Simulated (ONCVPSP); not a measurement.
magnesium: ONCV pseudisation with LDA (Perdew-Zunger), scalar-relativistic reference atom.

ONCVPSP 4.0.1 input, shortened (lines: element, Z, core and valence counts, functional; n l f; lmax; l rc ep ncon nbas qcut; lloc lpopt rc5 dvloc0; l nproj debl; icmod fcfact rcfact), LDA (Perdew-Zunger), scalar-relativistic:

```
  Mg 12.00    3    1        3      upf
    1    0    2.00
    2    0    2.00
    2    1    6.00
    3    0    1.00
    2
    0    1.98    0.00    3    7    3.50
    1    2.08    0.08    4    9    3.60
    2    1.60    0.03    4    8    5.10
    4    1    1.10    1.00
    0    2    2.10
    1    3    3.70
    2    2    3.40
    1    0.65    0.00
```

In the p channel the program set the typed energies aside and used 0.050, 3.750, 7.450 Ha.

All-electron outer shells of the reference configuration (LDA (Perdew-Zunger), scalar-relativistic, ld1.x):

```
shell  level (eV)  outermost node (bohr)  outermost maximum (bohr)
   2p      -55.81                      –                      0.48
   3s      -11.53                   0.90                      2.35
```

Results:

* Cutoffs needed: 4.4 Ha and 5.8 Ha (the cutoffs (Ha) at which the residual kinetic energy of the hardest occupied pseudo-wave falls to 1 and 0.1 mHa per electron) The cutoffs count occupied waves only; projector 3 of the p channel, the hardest unoccupied one, needs 92 Ha at the loose tolerance.
* Ghost test: no bound ghost flagged; GHOST(+) flagged for s at 84.3 eV
* Largest excitation error: +9.3 meV (all-electron minus pseudo) for 3s1 3p1, out of 4 test configurations
* rms error of d²Exc/dni dnj: 12.11 mHa without and 0.66 mHa with the model core

Generation and tests took about 3.3 s on one core of a shared server CPU.
